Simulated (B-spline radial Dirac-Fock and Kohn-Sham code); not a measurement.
# Scattering functions of Lr³⁺

System: the Lr³⁺ ion in the configuration [Rn] 5f13 6d1 (not the ground configuration).

These are calculated numbers from a radial B-spline solver; the model is relativistic Hartree-Fock (Dirac-Fock) wave functions, averaged over the configuration. f₀ is the Fourier transform of the spherical electron density, S the Waller-Hartree incoherent function, and s = sin θ/λ.

```tsv
s (Å⁻¹)	f₀	S
0	100.000	0.000
0.09	97.215	2.844
0.11	95.936	4.016
0.13	94.476	5.267
0.16	92.016	7.199
0.18	90.240	8.479
0.22	86.492	10.950
0.26	82.637	13.274
0.31	77.883	16.008
0.37	72.505	19.114
0.44	66.856	22.541
0.52	61.264	26.184
0.62	55.413	30.362
0.73	50.128	34.587
0.87	44.687	39.470
1.04	39.444	44.745
1.23	34.749	49.963
1.46	30.044	55.270
1.74	25.218	60.235
2.07	20.660	64.750
2.46	16.895	69.243
2.92	14.235	73.871
3.47	12.282	78.448
```

f₀ starts at the number of electrons, 100, and has fallen to half at s ≈ 0.73 Å⁻¹. The sum of ⟨r²⟩ over the electrons is 49.04 bohr².
